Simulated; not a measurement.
Input:

Input:
```yaml
crystal:
  periodic: [false, false, false]
  atoms:
    - {symbol: Ba, position_ang: [-0.00000000, -0.00000000, -0.60464707]}
    - {symbol: Cl, position_ang: [0.00000000, 0.00000000, 1.99177858]}
basis:
  gaussian:
    orbitals: def2-TZVP
hamiltonian:
  xc: {name: SVWN5}
total_charge: 1
relax: {f_tol: 0.003, max_steps: 100}
```

Which total energy does the run end on?

-484.02802 Eh (SVWN5/def2-TZVP). The basis has 77 functions.
